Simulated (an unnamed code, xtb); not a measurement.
System: LaCl₂, charge 1, multiplicity 1. SMILES: [La+]([Cl])[Cl]

Atoms: La1, Cl2, Cl3. Bonds: La1-Cl2, La1-Cl3.

Optimised bond lengths (Å) and angles (degrees) at several levels: GFN-FF with xtb; HF/def2-TZVP with the unnamed code; SVWN5/def2-TZVP with the unnamed code; PBE/def2-TZVP with the unnamed code; PBE0/def2-TZVP with the unnamed code; wB97X-V/def2-TZVP with the unnamed code; MP2/def2-TZVP with the unnamed code (frozen core: only the 8 highest occupied orbitals are correlated, so the La 5s5p semicore is left out).

```tsv
coordinate	GFN-FF	HF/def2-TZVP	SVWN5/def2-TZVP	PBE/def2-TZVP	PBE0/def2-TZVP	wB97X-V/def2-TZVP	MP2/def2-TZVP
La1-Cl2	2.554	(withheld)	2.481	2.506	2.496	2.503	2.540
Cl2-La1-Cl3	180.0	(withheld)	103.9	106.4	108.1	110.0	111.7
```

**Question.** What belongs in the gaps?

**Answer.** 
- La1-Cl2, HF/def2-TZVP: 2.541
- Cl2-La1-Cl3, HF/def2-TZVP: 115.9
